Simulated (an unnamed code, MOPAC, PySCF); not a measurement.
Species: C$_{2}$H$_{7}$GeO (charge -1, singlet). SMILES: CC[O][GeH2-]
Geometry: optimised at B3LYP-D3(BJ)/def2-TZVP (unnamed code).

Unscaled harmonic wavenumbers (cm⁻¹) in rising order, each level at the stationary point that it reaches from this structure (no distance between atoms moves by over 0.3 Å); the order of modes can differ between levels, and a negative number is imaginary. B3LYP-D3(BJ)/def2-TZVP (PySCF, at the structure above): 69, 184, 194, 271, 301, 569, 681, 736, 805, 886, 893, 1069, 1153, 1179, 1281, 1372, 1391, 1472, 1492, 1516, 1641, 1649, 2878, 2879, 2994, 3053, 3069.

PM6 (MOPAC): 48, 83, 145, 201, 319, 503, 588, 611, 768, 833, 958, 1092, 1122, 1174, 1183, 1257, 1264, 1299, 1312, 1330, 2278, 2342, 2632, 2695, 2704, 2718, 2791. Zero-point energy 49.0 against 51.0 kcal/mol; where all levels lie over 400 cm⁻¹, the wavenumbers are on average 0.967 times those of B3LYP-D3(BJ)/def2-TZVP.

HF/3-21G (unnamed code): 72, 186, 198, 287, 331, 654, 727, 816, 900, 934, 959, 1165, 1242, 1290, 1426, 1539, 1547, 1647, 1658, 1675, 1694, 1716, 3103, 3108, 3174, 3236, 3260. Zero-point energy 55.1 against 51.0 kcal/mol; where all levels lie over 400 cm⁻¹, the wavenumbers are on average 1.088 times those of B3LYP-D3(BJ)/def2-TZVP.

B3LYP/6-31G* with LANL2DZ past Ar (unnamed code): 73, 194, 195, 282, 298, 558, 680, 747, 812, 900, 919, 1082, 1177, 1198, 1295, 1399, 1423, 1508, 1528, 1555, 1626, 1628, 2881, 2883, 3010, 3076, 3095. Zero-point energy 51.5 against 51.0 kcal/mol; where all levels lie over 400 cm⁻¹, the wavenumbers are on average 1.010 times those of B3LYP-D3(BJ)/def2-TZVP.
